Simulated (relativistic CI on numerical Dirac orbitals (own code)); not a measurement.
Method of calculation: Dirac-Coulomb-Breit CI, KLI orbitals optimised for each configuration, a model potential for QED, unscaled Slater integrals (own radial code, finite nucleus).

The strongest absorption lines from the ground level of an ion, among the configurations computed and to levels below about 5050 eV (vacuum wavelength in nm, gf): 0.34697 (0.037), 0.35984 (0.07), 0.48154 (0.073), 0.52888 (0.24), 1.9052 (1.4), 7.3799 (0.17).

Problem. Which ion is it?
A. Rg⁸²⁺
B. Db⁷⁶⁺
C. Es⁷⁰⁺
D. Fr⁵⁸⁺

Solution. C. Es⁷⁰⁺ has 29 electrons and the ground level 3d10 4s 2S_1/2; the strongest line goes to 3d10 4p 2P°_3/2. The pattern of lines fixes the number of electrons, and along that sequence the line energies rise steadily with the charge (about as its square where n changes within one kind of shell, about linearly where n is kept but much faster in heavy ions where fine structure, which grows about as Z⁴, sets the gap, and irregularly where shells cross), which fixes Z. Configurations outside the model, such as inner-shell arrays, can give stronger lines. At this charge energies of transitions that change n are usually good to better than 1 %, and those within a shell (Δn = 0) to a few per cent.

LS names give the leading component of a level, which can be under half, so a name can repeat, a term be missing and a line seem to break the LS rules.

Timing: the run behind this needed 0.55 s on one thread (processor not recorded).
